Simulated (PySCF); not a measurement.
# Magnetisability: `O=C1C[C@@H](S)C[C@H]1F`, C$_{5}$H$_{7}$FOS

Geometry (Å), atoms numbered from 1 in this order:
```xyz
15

O    -2.0708    1.0706    1.4137
C    -1.2148    0.5932    0.7300
C     0.1095    1.2246    0.3609
C     0.7020    0.3235   -0.7191
S     2.5226    0.3856   -0.8267
C     0.1565   -1.0696   -0.4061
C    -1.2674   -0.7971    0.0706
F    -1.7111   -1.7510    0.9506
H    -0.0131    2.2618    0.0519
H     0.7332    1.2244    1.2597
H     0.3716    0.6466   -1.7089
H     2.7556   -0.0690    0.4044
H     0.1995   -1.7378   -1.2636
H     0.7142   -1.5253    0.4154
H    -1.9921   -0.7724   -0.7547
```

Computed with GIAO PBE/pcSseg-1 magnetisability, rotational g tensor and spin-rotation constants, non-relativistic, gas phase in PySCF 2.14.0. Geometry: GFN2-xTB.

Question: What are the magnetisability and the molar susceptibility?

Answer: Isotropic -1193 × 10⁻³⁰ J/T², or -71.8 × 10⁻⁶ cm³/mol; principal values -1320, -1234, -1023 × 10⁻³⁰ J/T², anisotropy 265 × 10⁻³⁰ J/T² (root of half the summed squared differences of the principal values). The susceptibility is in cgs units.

Question: Split it along the inertial axes a, b, c into diamagnetic and paramagnetic parts about the centre of mass, with the quadrupole moment.

Answer: 
| axis | χ (10⁻⁶ cm³/mol) | diamagnetic (10⁻⁶ cm³/mol) | paramagnetic (10⁻⁶ cm³/mol) | summed x² of all electrons (Å²) | quadrupole Θ (D Å) |
| --- | --- | --- | --- | --- | --- |
| a | -72.1 | -462.1 | 390.0 | 249.0 | -15.77 |
| b | -65.2 | -1158.8 | 1093.6 | 84.8 | +1.34 |
| c | -78.1 | -1416.4 | 1338.2 | 24.1 | +14.42 |

Anisotropies 2χaa − χbb − χcc = -0.8 and 2χbb − χaa − χcc = +19.8 × 10⁻⁶ cm³/mol. Θ is traceless in Buckingham's convention.

Question: And the rotational g tensor?

Answer: 
```
axis  rotational constant (GHz)        g  nuclear part  electronic part
   a                     3.3169  -0.0348        0.5730          -0.6078
   b                     1.0480  -0.0193        0.5191          -0.5384
   c                     0.8457  -0.0135        0.5181          -0.5317
```
Asymmetric top; isotopes 12C, 19F, 1H, 16O, 32S; no vibrational averaging.

Cost: the PySCF run behind this (15 atoms in its input) took 74 s (wall time) on one thread of Arm Neoverse N1, with a peak memory of 0.74 GiB. The host was shared, so the time is rough.
